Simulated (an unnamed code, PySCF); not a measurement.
The pair A = AsH3 (SMILES [AsH3]) (first 4 atoms), B = H4OSi (SMILES O[SiH3]); geometry from B3LYP-D3(BJ)/def2-TZVP.
(charge 0, multiplicity 1):
```xyz
10

As    -0.371    -0.127    -0.245
H     -1.827    -0.187    -0.675
H      0.150    -0.509    -1.620
H     -0.257     1.365    -0.515
O      0.745    -1.331     2.915
Si     0.623    -0.073     3.971
H      0.487    -1.163     1.999
H      1.508     1.059     3.593
H      1.028    -0.596     5.291
H     -0.766     0.451     4.048
```

Correlated levels freeze the cores. Filled d and f shells under p-block atoms count as core. Rows in 6-31G* carry no dispersion term and start afresh at each structure (6-31G* with six Cartesian d functions); the Pople sets are all-electron and without relativity.

Programs: unnamed code (Gaussian basis) for Hartree–Fock, density functionals and correlated methods; PySCF for 6-31G* rows. Each number belongs to the level named beside it.

Total energies (hartree), monomers frozen at their geometry in the pair:

```tsv
structure	HF/6-31G*	PBE/def2-TZVPPD	MP2/def2-SVPD
AB	-2601.7613513	-2604.2799990	-2602.1140707
A in the pair's basis	-2235.6301430	-2237.3178368	-2235.7850644
B in the pair's basis	-366.1305150	-366.9576562	-366.3250435
A	-2235.6300349	-2237.3175865	-2235.7836517
B	-366.1298505	-366.9576094	-366.3239750
```

Question: Work out the interaction energy without and with the counterpoise correction, and the superposition error, for each level.

Answer: 
E(AB) − E(A) − E(B), times 627.509 kcal/mol, with the monomers in their own basis and then in the pair's basis:
- HF/6-31G*: -0.92 uncorrected, -0.44 corrected; the monomers gain 0.48 kcal/mol from borrowed functions
- PBE/def2-TZVPPD: -3.01 uncorrected, -2.83 corrected; the monomers gain 0.19 kcal/mol from borrowed functions
- MP2/def2-SVPD: -4.04 uncorrected, -2.49 corrected; the monomers gain 1.56 kcal/mol from borrowed functions

The unnamed code is a first-principles code.
